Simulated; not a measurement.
A set of 12 reactions (atomization), with CCSD(T)/CBS values in kJ/mol:

```csv
reaction,ΔE
`C[O][GeH2][Cl]` → C• + Cl• + Ge• + 5 H• + O•,2988.8
`F/C(Br)=C\[SiH3]` → Br• + 2 C• + F• + 4 H• + Si•,3142.6
`CNBB(O)S` → 2 B• + C• + 7 H• + N• + O• + S•,4983.2
`C[O][SnH2][Br]` → Br• + C• + 5 H• + O• + Sn•,2834.1
`C=C1CCS1` → 4 C• + 6 H• + S•,4478.7
`N/C=C\[SiH2]I` → 2 C• + 6 H• + I• + N• + Si•,3933.6
`FC#CF` → 2 C• + 2 F•,1603.6
`CC(C)CC(C)C` → 7 C• + 16 H•,9149.3
`[CH3][In]([NH2])[GeH3]` → C• + Ge• + 8 H• + In• + N•,3625.3
`[SiH3]/C=C\CCl` → 3 C• + Cl• + 7 H• + Si•,4382.6
`N[SiH](Cl)[GeH3]` → Cl• + Ge• + 6 H• + N• + Si•,3042.9
`ClC1=N[SiH2]1` → C• + Cl• + 2 H• + N• + Si•,2022.3
```

Gas-phase electronic energies from the program, PBE0-D4/def2-TZVP geometries. CCSD(T)/CBS adds triple-zeta CCSD(T) − MP2 to the extrapolated MP2 energy (def2 sets, frozen cores). Small cases extrapolate CCSD(T) itself. Double bonds are as drawn, so ΔE can hold a change between cis and trans. Functionals use def2-TZVPP. B3LYP here is the variant with VWN-RPA as its local correlation; programs differ in this. No spin–orbit coupling; open shells (•) take unrestricted orbitals. Spin–orbit coupling would lower the free atoms: a little for B, C, Cl, F, O, S, Si; clearly for Br, Ge; strongly for I, In, Sn. def2 core potentials past Kr. For Br, Ge, I, In, Sn outer-core shells are correlated without core-valence functions, so the limit isn't a true one: a few kJ/mol of doubt a bond, and 10 to 20 or more in all where bonds break to atoms. Scalar relativity is left out up to krypton. Each species was taken in one conformer, which may not be the lowest.

Q: Give the mean, mean absolute and largest difference (level minus CCSD(T)/CBS, kJ/mol) for: PBE-D4, B3LYP-D4, B2PLYP, PBE, r2SCAN, PBE0, B3LYP, HF/def2-TZVPP, MP2/def2-TZVPP, SCS-MP2/def2-TZVPP, CCSD/def2-TZVPP, CCSD(T)/def2-TZVPP, HF/def2-QZVPP, CCSD/CBS(def2). (An estimate is asked.)

A: the program gave:
```
             level     mean  mean absolute  largest
            PBE-D4     77.5           81.1    153.7
          B3LYP-D4     -6.7           17.9    -46.9
            B2PLYP    -47.8           47.8    -88.3
               PBE     54.5           68.6    135.8
            r2SCAN      2.2           18.1     38.8
              PBE0     -9.3           32.9    -69.5
             B3LYP    -43.5           43.5    -78.1
     HF/def2-TZVPP  -1068.8         1068.8  -2172.1
    MP2/def2-TZVPP    -46.0           54.5   -112.8
SCS-MP2/def2-TZVPP    -62.8           62.8   -128.4
   CCSD/def2-TZVPP   -161.6          161.6   -278.5
CCSD(T)/def2-TZVPP   -100.7          100.7   -179.2
     HF/def2-QZVPP  -1063.9         1063.9  -2166.2
    CCSD/CBS(def2)    -61.4           61.4    -99.3
```

The largest T1 diagnostic in the set is 0.015, for `ClC1=N[SiH2]1` (customary mark 0.02).

CCSD(T)/CBS is a level of theory with its own doubt, and the functionals carry their triple-zeta basis error, so these figures describe this set and don't rank the functionals.

Wall-clock times of runs on species here (4 to 23 atoms): PBE-D4/def2-TZVPP single point (12 runs), 1.4 to 8 s each on 2 to 4 threads, plus one NVIDIA H100 GPU for 2 of the runs; PBE0-D4/def2-TZVPP single point (12 runs), 1.5 to 8.5 s each on 2 to 4 threads, plus one NVIDIA H100 GPU for 2 of the runs; MP2/def2-QZVPP single point (11 runs), 5.5 to 35 s each on 2 to 4 threads, plus one NVIDIA H100 GPU for 2 of the runs; CCSD(T)/def2-QZVPP single point, 34 s on 2 threads; PBE0-D4/def2-TZVP vibrational analysis (9 runs), 19 s to 4.1 min each on 2 to 4 threads, plus one NVIDIA H100 GPU for one of the runs; CCSD(T)/def2-TZVPP single point (12 runs), 4.7 s to 16 min each on 2 to 4 threads, plus one NVIDIA H100 GPU for 2 of the runs. They ran on various AMD EPYC, Arm Neoverse and Intel Xeon processors (where recorded). Some hosts and some GPUs were shared, and the program was a development build.
